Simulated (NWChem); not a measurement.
```csv
,SMILES,formula,geometry optimised at
A,[SeH][BeH],BeH2Se,B3LYP/6-31G* (spherical d)
B,[CH3][Be][SiH3],CH6BeSi,B3LYP/6-31G* (spherical d)
C,N[SiH2]F,SiNH4F,PBE-D3(BJ)/def2-SVP
D,[PH3]->[Au][I],AuPH3I,PBE0/def2-SVP
```

### Question
Rank by dipole moment, lowest first, as NWChem gives it at TPSSh/def2-TZVP; def2 core potentials past Kr. Flexible species stand in one conformer each, which need not be the lowest.

### Answer
A (0.51 D), B (1.19 D), C (1.90 D), D (7.17 D)
